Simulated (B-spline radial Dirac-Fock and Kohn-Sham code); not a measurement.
Diagram lines of Es⁴²⁺

System: the Es⁴²⁺ ion in the configuration [Kr] 4d10 4f11.

These are calculated numbers from an atomic code on a B-spline grid; the model is Dirac-Fock (average of configuration) total-energy differences with a finite nucleus, the Breit interaction including its frequency dependence, and self-energy and vacuum-polarisation corrections. A line energy is the difference of two single-hole energies; the list is a selection of electric-dipole transitions between resolved j subshells. Correlation and solid-state effects are left out.

```csv
line,energy (keV),wavelength (Å)
Kβ2' (K-N3),137.239,0.090342
Kβ2'' (K-N2),136.862,0.090591
Kβ1 (K-M3),133.195,0.093085
Kβ3 (K-M2),131.887,0.094008
Kα1 (K-L3),118.035,0.10504
Kα2 (K-L2),112.548,0.11016
Lγ3 (L1-N3),25.614,0.48405
Lγ2 (L1-N2),25.237,0.49128
Lγ1 (L2-N4),24.994,0.49606
Lγ5 (L2-N1),24.121,0.51402
Lβ3 (L1-M3),21.570,0.57479
Lβ1 (L2-M4),21.287,0.58243
Lβ4 (L1-M2),20.263,0.61189
Lβ2 (L3-N5),19.576,0.63334
Lβ15 (L3-N4),19.507,0.63559
Lη (L2-M1),18.922,0.65525
Lβ6 (L3-N1),18.634,0.66538
Lα1 (L3-M5),16.051,0.77242
Lα2 (L3-M4),15.800,0.78469
Lℓ (L3-M1),13.435,0.92286
```
